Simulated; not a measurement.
Reactions of `B[SiH](N)Cl`.

Gas-phase electronic energies from the program, PBE0-D4/def2-TZVP geometries. CBS: MP2 limit from def2 TZ/QZ plus the TZ coupled-cluster correction, frozen cores. This one scheme is used for every species, atoms too. DFT in def2-TZVPP. Open shells (•) are unrestricted, without spin–orbit coupling. Spin–orbit coupling would lower the free atoms: a little for B, Cl, Si. Bonds to Br are less sure, by a few kJ/mol each and by 10 to 20 or more in all where they break to atoms, as the def2 sets lack core-valence functions. Scalar relativity is left out up to krypton. Each species was taken in one conformer, which may not be the lowest. Close contacts that the SMILES don't draw, and that count in the energies: Cl···B 2.18 Å in `B[SiH](N)Cl`; Br···B 2.50 Å in `B[SiH](Cl)Br`.

```csv
reaction,ωB97X-V (kJ/mol),PBE0-D4 (kJ/mol)
`B[SiH](N)Cl` + `O[SiH3]` → `N[SiH](Cl)O[SiH3]` + BH₃,-151,-127
`B[SiH](N)Cl` + H–F → `B[SiH](F)Cl` + NH₃,-85,-65
`B[SiH](N)Cl` + `F[SiH3]` → `B[SiH](N)[SiH2]F` + HCl,113,114
`B[SiH](N)Cl` + H₂ → `B[SiH2]N` + HCl,88,102
`B[SiH](N)Cl` + HBr → `B[SiH](Cl)Br` + NH₃,-34,-38
`B[SiH](N)Cl` + HCl → `N[SiH](Cl)Cl` + BH₃,-125,-105
`B[SiH](N)Cl` → B• + Cl• + 5 H• + N• + Si•,2956,2940
`B[SiH](N)Cl` + SiH₄ → `B[SiH]([SiH3])Cl` + NH₃,51,49
`B[SiH](N)Cl` + `O[SiH3]` → `B[SiH](Cl)O[SiH3]` + NH₃,-62,-47
`B[SiH](N)Cl` → BH₃ + `N[Si]Cl`,111,126
```

Task: Give the CCSD(T)/CBS values in the same order. (Estimate.)

Result: the program gave: -154, -81, 115, 91, -41, -125, 2930, 49, -65, 102 kJ/mol.

Largest T1 diagnostic: 0.014, for B•.

Wall times of runs on species here (2 to 12 atoms): PBE0-D4/def2-TZVPP single point (19 runs), 0.05 to 4.7 s each on 2 to 4 threads, plus one NVIDIA H100 GPU for one of the runs; PBE0-D4/def2-TZVP vibrational analysis (18 runs), 0.15 s to 3.1 min each on 2 to 4 threads, plus one NVIDIA H100 GPU for one of the runs. They ran on various AMD EPYC and Arm Neoverse processors (where recorded). Some hosts and some GPUs were shared, so the times are rough. The program was a development build.
